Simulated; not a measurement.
Results of a calculation; reference values are marked as such.
All-electron atom: U III in [Rn] 5f4 (the NIST ground configuration).

Code: a radial shooting solver on a logarithmic mesh with Libxc functionals. Model: scalar-relativistic Kohn-Sham, BLYP, spin-unpolarised, spherical densities, finite nucleus; Fermi nuclear charge, rms radius 5.8571 fm.

Energy parts (hartree):
part                       energy
total                 -27962.0005
kinetic                32838.4063
electron-nucleus      -70707.3713
Hartree                10379.7132
exchange-correlation    -472.7486

Orbitals (lengths in bohr, moments of r in powers of bohr; <r^-3> diverges for s and p1/2):
orbital,occ.,eigenvalue (hartree),<r^4>,<r>,<r^-3>
1s,2,-4260.655,1.961e-07,0.01366,-
2s,2,-797.0186,0.00002685,0.05733,-
2p,6,-662.7629,0.00002440,0.05340,47500
3s,2,-201.4728,0.0009469,0.1479,-
3p,6,-164.1787,0.001128,0.1521,11520
3d,10,-131.6891,0.0008709,0.1383,1281
4s,2,-51.56127,0.01916,0.3203,-
4p,6,-39.37124,0.02659,0.3450,3028
4d,10,-27.06106,0.03346,0.3580,306.7
4f,14,-14.01035,0.03875,0.3546,68.44
5s,2,-11.69807,0.3475,0.6674,-
5p,6,-7.93040,0.5754,0.7519,714.4
5d,10,-3.96003,1.209,0.8859,58.52
6s,2,-2.12739,8.738,1.485,-
6p,6,-1.24604,21.72,1.840,110.0
5f,4,-0.48634,21.96,1.550,5.027

The highest occupied level is 5f at -13.234 eV. Summed over all electrons, <r^2> = 58.69 bohr^2, which gives a Langevin (diamagnetic) susceptibility term of -46.5 x 10^-6 cm^3/mol. For comparison, the ionisation energy in NIST's Atomic Spectra Database is 19.8 eV (measured). In exact Kohn-Sham theory the highest level is minus the ionisation energy, but local and semilocal functionals leave it too shallow, through self-interaction and a potential that decays too fast; potentials with the right tail come closer. The electron density at the nucleus is 6.769e+06 e/bohr^3 (large components only). The density falls to 0.001 e/bohr^3 at r = 3.87 bohr.

Beside tabulated values, note that spin-unpolarised runs miss the spin-polarisation part of the exchange energy of open shells, and scalar-relativistic runs lack spin-orbit coupling.

Timing: the run behind this took 0.24 s (wall time) on one thread (processor not recorded).
